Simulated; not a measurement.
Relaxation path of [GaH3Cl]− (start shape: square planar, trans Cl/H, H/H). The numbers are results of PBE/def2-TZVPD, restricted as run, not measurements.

```xyz
5

Ga     0.0000     0.1402     0.0000
H      1.5102     0.1402     0.0000
H      0.0000     1.6503     0.0000
H     -1.5102     0.1402     0.0000
Cl     0.0000    -2.0708     0.0000
```
Charge -1, spin multiplicity 1.

Energy above the end point at the optimiser's evaluations (trial steps that it rejected included):

```
evaluation | kcal/mol
        1 | ############################## 25.25
        2 | ######## 6.95
        3 | #### 3.06
        4 | # 1.20
        5 | # 0.64
        6 |  0.38
        7 | # 0.50
        8 |  0.06
        9 |  0.02
       10 |  0.00
       11 |  0.00
```

Distances along the way (Å):

```
evaluation  H2–Cl5  Ga1–Cl5
----------  ------  -------
1             2.68     2.21
3             2.85     2.54
5             2.96     2.98
7             2.96     2.99
9             3.04     3.23
11            3.08     3.30
```

Outcome: it ends as a complex of GaH3 + Cl (closest contact H2···Cl5 3.1 Å, total charge -1); first-order saddle, 424i cm⁻¹ (C2v). Which piece holds the charge is not read from the run. The symmetry of the start probably held the run here. Following the imaginary mode down leads 38.1 kcal/mol lower, to a minimum (Ga–Cl bond re-formed, so the same bonds as at the start; tetrahedral, C3v).
